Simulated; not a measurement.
Species: C₂H₄AlO, SMILES `C=[CH][Al-][OH]` (charge -1, multiplicity 1).

**Question.** Give a relaxed geometry from PBE0-D3(BJ)/def2-TZVPD.

**Answer.** This is not unique; one that fits is the end point of this relaxation (other conformers can exist; outside a Z-matrix the atoms follow the SMILES, hydrogens last).
Bond lengths (Å): C1–C2 1.337, C1–H5 1.093, C1–H6 1.094, C2–Al3 2.068, C2–H7 1.103, Al3–O4 1.787, O4–H8 0.961. Angles (°): C2–C1–H5 120.5, C2–C1–H6 124.6, H5–C1–H6 115.0, C1–C2–Al3 122.9, C1–C2–H7 114.5, Al3–C2–H7 122.7, C2–Al3–O4 99.2, Al3–O4–H8 114.2.
